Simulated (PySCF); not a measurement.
NO, charge -1, singlet, at a GFN2-xTB geometry (a state made from the parent by changing its charge); LC-WPBE/def2-SVP, TDDFT (PySCF).

The PySCF input:
```python
from pyscf import gto, scf, dft, tdscf

mol = gto.M(
    atom='''
N    -0.000000   -0.000000   -0.690493
O     0.000000    0.000000    0.604181
''',
    basis='def2-svp',
    charge=-1,
    spin=0,
    verbose=3,
)

mf = dft.RKS(mol)
mf.xc = 'lc_wpbe'
mf.kernel()
td = mf.TDDFT()
td.nstates = 5
td.kernel()
td.analyze()
```

What the program printed (banner, timings and long lists left out):

```
converged SCF energy = -129.627059171443
Traceback (most recent call last):
  File "site-packages/pyscf/tdscf/_lr_eig.py", line 617, in real_eig
  File "site-packages/pyscf/tdscf/_lr_eig.py", line 926, in TDDFT_subspace_eigen_solver
  File "site-packages/scipy/_lib/_util.py", line 1181, in wrapper
  File "site-packages/scipy/linalg/_decomp_cholesky.py", line 106, in cholesky
  File "site-packages/scipy/linalg/_decomp_cholesky.py", line 39, in _cholesky
numpy.linalg.LinAlgError: 4-th leading minor of the array is not positive definite

During handling of the above exception, another exception occurred:

Traceback (most recent call last):
  File "input.py", line 19, in <module>
  File "site-packages/pyscf/tdscf/rhf.py", line 1245, in kernel
  File "site-packages/pyscf/tdscf/_lr_eig.py", line 643, in real_eig
RuntimeError: This error is often caused by a problematic SCF solution, such as a saddle-point solution.
```

The run crashed.
